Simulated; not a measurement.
The numbers below are computed, except where a source is named.
Species: V. Configuration: [Ar] 3d2 4s2 4f1 (not the ground configuration).

Level of theory: scalar-relativistic Kohn-Sham, LDA (Slater exchange, Perdew-Wang correlation), spin-unpolarised, spherical densities, finite nucleus; Fermi nuclear charge, rms radius 3.6002 fm (a radial shooting solver on a logarithmic mesh with Libxc functionals).

Energy parts (eV):
| part | energy |
|---|---|
| total | -25760.492 |
| kinetic | 25986.116 |
| electron-nucleus | -61122.035 |
| Hartree | 10537.950 |
| exchange-correlation | -1162.523 |

Orbitals (lengths in bohr, moments of r in powers of bohr):
| orbital | occ. | eigenvalue (eV) | <r^4> | <r> | <r^2> |
|---|---|---|---|---|---|
| 1s | 2 | -5363.236 | 0.00009133 | 0.06657 | 0.005959 |
| 2s | 2 | -613.9587 | 0.02240 | 0.3091 | 0.1129 |
| 2p | 6 | -515.6361 | 0.01771 | 0.2745 | 0.09289 |
| 3s | 2 | -81.5860 | 1.686 | 0.9415 | 1.022 |
| 3p | 6 | -55.4864 | 2.414 | 1.001 | 1.179 |
| 3d | 2 | -15.9345 | 9.604 | 1.252 | 2.004 |
| 4s | 2 | -10.9593 | 133.6 | 2.855 | 9.269 |
| 4f | 1 | -0.4363 | 144900 | 17.22 | 324.3 |

The highest occupied level is 4f at -0.436 eV. The electron density at the nucleus is 9892 e/bohr^3 (large components only).

Run on one thread of a shared host, so times are rough (AMD EPYC 7R43 64-Core Processor): 0.09 s of CPU time, 0.09 s wall, 15 iterations on 2381 mesh points.
